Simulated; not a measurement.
Calculated with an electronic-structure code (gas phase, PBE0-D4/def2-TZVP geometries, no zero-point term in ΔE). CCSD(T)/CBS adds triple-zeta CCSD(T) − MP2 to the extrapolated MP2 energy (def2 sets, frozen cores). This one scheme is used for every species. Functionals use def2-TZVPP. For Ge outer-core shells are correlated without core-valence functions, which leaves a few kJ/mol of doubt a bond. Scalar relativity is left out up to krypton.

`C#[C][GeH2][SiH3]` + H₂ → `[SiH3][GeH3]` + acetylene  (hydrogenolysis of a Ge–C bond)

Q: Is it downhill or uphill in electronic energy at CCSD(T)/CBS, and by how much? (Estimate.)

A: the program gave: Nearly level: ΔE = -0.01 eV.

Q: What do these levels give: PBE-D4, ωB97M-V, HF/def2-TZVPP, SCS-MP2/def2-TZVPP, CCSD/def2-TZVPP, SCS-MP2/def2-QZVPP? (Best estimate.)

A: The calculation gave: PBE-D4 -0.03, ωB97M-V -0.06, HF/def2-TZVPP -0.20, SCS-MP2/def2-TZVPP 0.05, CCSD/def2-TZVPP -0.05, SCS-MP2/def2-QZVPP 0.03 eV.

Largest T1 diagnostic among the species: 0.013.

The D4 term adds +0.08 eV with B3LYP and +0.05 eV with PBE0; it sums over pairs of atoms, weighted by their polarisabilities, and B3LYP, whose exchange is more repulsive, gets the larger term. In def2-TZVPP, CCSD(T) changes the Hartree–Fock value by +0.20 eV (the triples alone add +0.05 eV) and MP2 changes it by +0.29 eV.

B3LYP here is the variant with VWN-RPA as its local correlation; programs differ in this.

Wall times of runs on species here (2 to 10 atoms): PBE-D4/def2-TZVPP single point (4 runs), 0.1 to 2.3 s each; MP2/def2-QZVPP single point (2 runs), 5.5 to 21 s each. They ran on 2 to 4 threads of Arm Neoverse V1 (where recorded). Some hosts were shared with other jobs. The program was a development build.
